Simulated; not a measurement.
The numbers below are computed, except where a source is named.
Db VI, configuration [Xe] 4f14 5d10 5f14 6s1.5 6p6 6d0.5 (fractional occupations, a model configuration). Level of theory: Dirac Kohn-Sham, HCTH/407, spin-unpolarised, spherical densities, finite nucleus; open shells fill j = l - 1/2 first; Fermi nuclear charge, rms radius 5.96 fm (estimated from 0.836 A^(1/3) + 0.57 fm) (a radial shooting solver on a logarithmic mesh with Libxc functionals).

Normalised radial functions P(r) = r R(r) (large component), r in bohr:

```
   r/bohr * 5d5/2, o 5f5/2, + 5f7/2 (the largest magnitude, 1.42, reaches the edge; | marks zero, & curves that meet)
0.0005546                             &
0.0006405                             &
0.0007456                             &
 0.000868                             &
  0.00101                             &
 0.001167                             &
 0.001359                             &
 0.001582                             &
 0.001841                             &
 0.002126                             &
 0.002475                             &
 0.002882                             &
 0.003355                             &
 0.003874                             &
 0.004511                             &
 0.005251                             &
 0.006113                             &
  0.00706                             &
 0.008219                             &
 0.009568                             &
  0.01114                             &
  0.01286                             &*
  0.01498                             &*
  0.01743                             &*
   0.0203                             & *
  0.02344                             & *
  0.02729                             &  *
  0.03177                             &    *
  0.03698                             |&    *
  0.04271                             |&     *
  0.04972                             |&       *
  0.05788                             | &       *
  0.06738                             |  &       *
  0.07782                             |   &      *
   0.0906                             |    +o   *
   0.1055                             |      &
   0.1228                             |  *     &
   0.1418                           * |         +o
   0.1651                     *       |           &
   0.1922                *            |           &
   0.2237             *               |          &
   0.2584               *             |       o+
   0.3008                    *        |   &
   0.3502                           o+*
   0.4077                     o+      |         *
   0.4708               o+            |                  *
   0.5481          o+                 |                        *
   0.6381       o+                    |                          *
   0.7428       &                     |                        *
   0.8578        &                    |                   *
   0.9987           &                 |             *
    1.163              +o             |        *
    1.353                  &          |    *
    1.563                     &       | *
     1.82                        &    |*
    2.118                          &  *
    2.466                           +o*
    2.848                            &*
    3.316                             &
     3.86                             &
    4.494                             &
     5.19                             &
    6.042                             &
```

5d5/2: eigenvalue -229.70 eV, 2 radial nodes at r = 0.133, 0.352 bohr, <r> = 0.686 bohr, 90 % of the charge inside 0.993 bohr. 5f5/2: eigenvalue -81.631 eV, 1 radial node at r = 0.334 bohr, <r> = 0.868 bohr, 90 % of the charge inside 1.34 bohr. 5f7/2: eigenvalue -78.179 eV, 1 radial node at r = 0.340 bohr, <r> = 0.890 bohr, 90 % of the charge inside 1.38 bohr.

Time and hardware: the calculation behind this took 0.28 s of wall time on one thread (processor not recorded).
